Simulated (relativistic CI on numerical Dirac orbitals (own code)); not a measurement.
Radial Dirac CI calculation of Ts.

Command:

```sh
python run_levels.py task.json out
```

Input:

```
atom Ts  Z=117  charge=0  electrons=117
nucleus A=294  rms_radius_fm=6.1289
hamiltonian dirac-coulomb  breit=on  qed=off  c_scale=1
orbitals kli  potential=per-configuration
slater_scale 1
correlation none
mixing on
grid step=0.0125 r_max=323.6
scf mixing=0.4 start=green max_iterations=150 tolerance=2e-08 node_fill=0.5
configurations
  [Rn] 5f14 6d10 7s2 7p5
end
```

Output:

```
SCF 1: [Rn] 5f14 6d10 7s2 7p5
 iter      energy (Ha)   residual   last orbital (Ha)
    1    -53455.404183   3.25e+00     -0.35699
    2    -53485.621980   1.59e+00     -0.21653
    3    -53490.891208   6.71e-01     -0.24345
    4    -53491.862801   8.31e-02     -0.26628
    5    -53491.903641   1.03e-02     -0.25700
    6    -53491.926895   7.72e-03     -0.26081
    7    -53491.916016   2.73e-03     -0.25886
    8    -53491.919478   5.40e-04     -0.25933
    9    -53491.918905   9.18e-05     -0.25921
   10    -53491.918955   2.10e-06     -0.25925
   11    -53491.918958   2.37e-07     -0.25925
   12    -53491.918958   1.04e-08     -0.25925
orbital energies (Ha): 6s -7.3699  6p1/2 -5.6986  6p3/2 -3.2601  6d3/2 -1.2711  6d5/2 -1.0532  7s -0.9362  7p1/2 -0.5256  7p3/2 -0.2592
configuration averages (Ha): Dirac-Coulomb, Breit, QED
  7p5                         -53491.918958   95.258922    0.000000
levels: no., configuration, term, J, E (cm-1), weight
   1 7p5                    2P*  3/2              0.0  1.00
   2 7p5                    2P*  1/2          75719.3  1.00
lowest total energy -53396.775037 Ha
end: converged
```

Against the reference input this run has: QED terms off, node fill of the KLI weights 0.5. The reference run ends at -53330.342891 Ha with Breit and QED terms.

With so few configurations and no correlation, terms lie too far apart (by 10 to 50 % or more near neutrality), their order can be wrong, and levels of other configurations are missing.
